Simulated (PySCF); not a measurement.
PySCF was given this input:
```python
from pyscf import gto, scf, dft

mol = gto.Mole()
mol.atom = '''
    C     0.00175930   -0.00079138    0.33446282
    C     0.00804284   -0.00361788    1.52903105
    C    -0.00590540    0.00265640   -1.12268107
    H     0.03996787    1.03022063   -1.47944750
    H     0.85747672   -0.55120368   -1.48748952
    H    -0.92082503   -0.46849982   -1.47793980
'''
mol.basis = 'def2-svpd'
mol.spin = 1
mol.verbose = 4
mol.build()

mf = dft.UKS(mol)
mf.xc = 'b97m_v'
mf = mf.density_fit(auxbasis='def2-universal-jkfit')
mf.kernel()
```

Q: Give the dipole moment at the level DF-B97M-V/def2-SVPD (PySCF).

A: 1.57 D

Q: Estimate the <S^2> that DF-B97M-V/def2-SVPD returns for this input.

A: 0.788

Q: What is the computed number of basis functions (DF-B97M-V/def2-SVPD)?

A: 84

Q: What is the computed HOMO energy (DF-B97M-V/def2-SVPD)?

A: -6.82 eV

Q: Estimate the nuclear repulsion energy that DF-B97M-V/def2-SVPD returns for this input.

A: 53.4043 Eh

These values belong to the state on which the SCF converged, which isn't shown to be the lowest.

Q: Roughly what does it cost on one core?

A: around 2.3 core-minutes (rough).
